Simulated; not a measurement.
Species: Th LXIX. Configuration: [Ar] 3d4.

Calculated with a radial shooting solver on a logarithmic mesh with Libxc functionals: Dirac Kohn-Sham, BLYP, spin-unpolarised, spherical densities, finite nucleus; open shells fill j = l - 1/2 first; Fermi nuclear charge, rms radius 5.7848 fm.

Energy parts (eV):
total: -586252.43
kinetic: 732820.18
electron-nucleus: -1380835.44
Hartree: 69011.10
exchange-correlation: -7248.27

Orbitals (lengths in bohr, moments of r in powers of bohr; r(90%) holds 90 % of the orbital's charge):
1s1/2: occ. 2; eigenvalue (eV) -114881.2; r(90%) 0.0261; <r^4> 2.202e-07; <1/r> 117.8; <r^2> 0.0002786; small-component weight 1.21e-01
2s1/2: occ. 2; eigenvalue (eV) -25394.18; r(90%) 0.0918; <r^4> 0.00002941; <1/r> 29.83; <r^2> 0.004073; small-component weight 2.87e-02
2p1/2: occ. 2; eigenvalue (eV) -24714.32; r(90%) 0.0796; <r^4> 0.00001685; <1/r> 29.76; <r^2> 0.002814; small-component weight 2.87e-02
2p3/2: occ. 4; eigenvalue (eV) -21243.40; r(90%) 0.0924; <r^4> 0.00003040; <1/r> 22.35; <r^2> 0.003948; small-component weight 2.46e-02
3s1/2: occ. 2; eigenvalue (eV) -9656.228; r(90%) 0.214; <r^4> 0.0008862; <1/r> 11.43; <r^2> 0.02438; small-component weight 1.07e-02
3p1/2: occ. 2; eigenvalue (eV) -9378.728; r(90%) 0.205; <r^4> 0.0007347; <1/r> 11.34; <r^2> 0.02169; small-component weight 1.06e-02
3p3/2: occ. 4; eigenvalue (eV) -8493.696; r(90%) 0.226; <r^4> 0.001087; <1/r> 9.345; <r^2> 0.02667; small-component weight 9.52e-03
3d3/2: occ. 4; eigenvalue (eV) -8097.914; r(90%) 0.199; <r^4> 0.0006429; <1/r> 9.207; <r^2> 0.01952; small-component weight 9.30e-03
3d5/2: occ. 0; eigenvalue (eV) -7907.395; r(90%) 0.205; <r^4> 0.0007198; <1/r> 8.796; <r^2> 0.02081; small-component weight 9.02e-03
4s1/2: occ. 0; eigenvalue (eV) -4992.625; r(90%) 0.399; <r^4> 0.01111; <1/r> 5.736; <r^2> 0.08947; small-component weight 5.23e-03
4p1/2: occ. 0; eigenvalue (eV) -4870.602; r(90%) 0.394; <r^4> 0.01038; <1/r> 5.684; <r^2> 0.08569; small-component weight 5.18e-03
4p3/2: occ. 0; eigenvalue (eV) -4542.496; r(90%) 0.424; <r^4> 0.01395; <1/r> 4.922; <r^2> 0.09979; small-component weight 4.75e-03

The highest occupied level is 3d3/2 at -8097.9 eV. The electron density at the nucleus is 5.182e+06 e/bohr^3.

Run time: the calculation behind this took 0.07 s (wall time) on one thread (processor not recorded).
